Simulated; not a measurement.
Q: The mean radii <r> (bohr) of the occupied orbitals of an atom or ion are listed with their occupations. Calculated with a radial shooting solver on a logarithmic mesh with Libxc functionals: non-relativistic Kohn-Sham, exchange-only LDA, spin-polarised, spherical densities, point nucleus.

| orbital | occ. | <r> |
|---|---|---|
| 1s | 2 | 0.01468 |
| 2s | 2 | 0.06116 |
| 2p | 6 | 0.05149 |
| 3s | 2 | 0.1509 |
| 3p | 6 | 0.1427 |
| 3d | 10 | 0.1231 |
| 4s | 2 | 0.3159 |
| 4p | 6 | 0.3135 |
| 4d | 10 | 0.3059 |
| 4f | 14 | 0.2860 |
| 5s | 2 | 0.6328 |
| 5p | 6 | 0.6532 |
| 5d | 10 | 0.7071 |
| 6s | 2 | 1.433 |
| 6p | 6 | 1.599 |
| 5f | 14 | 0.9208 |

Name the element and its charge. Open shells, if any, are filled with parallel spins first.

A: Z = 103, lawrencium, charge +3: Lr3+ in [Rn] 5f14. The 1s radius gives Z: for a bare nucleus <r> = 1.5/Z, 0.01456 bohr for Z = 103, and screening makes it slightly larger (0.01468 here). The occupations add up to 100, and the charge is Z minus that.

The run behind this needed 0.48 s of wall time on one thread (processor not recorded).
